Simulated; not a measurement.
Consider the isomerisation: `C=CBB(C)F` → `BBC(F)C=C`.

Calculated with an electronic-structure code (gas phase, PBE0-D4/def2-TZVP geometries, no zero-point term in ΔE). CCSD(T)/CBS is the MP2 limit (def2-TZVPP, def2-QZVPP) plus CCSD(T) − MP2 in def2-TZVPP, frozen cores. DFT in def2-TZVPP. Each species was taken in one conformer, which may not be the lowest.

CCSD(T)/CBS gives +280.9 kJ/mol.

(1) Another level gave +275.3 kJ/mol. Which?
A. MP2/def2-TZVPP
B. CCSD/def2-TZVPP
C. PBE0/def2-TZVPP
D. PBE/def2-TZVPP

Largest T1 diagnostic among the species: 0.012.

Answers

(1) C. PBE0 275.3, CCSD/def2-TZVPP 281.8, MP2/def2-TZVPP 286.3, PBE 270.5 kJ/mol.

The D4 term adds −5.1 kJ/mol with B3LYP and −2.6 kJ/mol with PBE0; it sums over pairs of atoms, weighted by their polarisabilities, and B3LYP, whose exchange is more repulsive, gets the larger term. From PBE to PBE0 (25 % exact exchange), in def2-TZVPP and without D4, ΔE moves by +4.8 kJ/mol.

B3LYP here is the variant with VWN-RPA as its local correlation; programs differ in this.

CCSD(T)/CBS has its own doubt, a few kJ/mol and more with outer-core shells, so smaller differences from it don't rank the levels.

Wall times of runs on species here (13 atoms): PBE0-D4/def2-TZVPP single point (2 runs), 1.4 to 3.2 s each; CCSD(T)/def2-TZVPP single point (2 runs), 87 s to 5 min each. They ran on 4 threads of AMD EPYC 9R45 or Arm Neoverse V1. The hosts were shared with other jobs. The program was a development build.
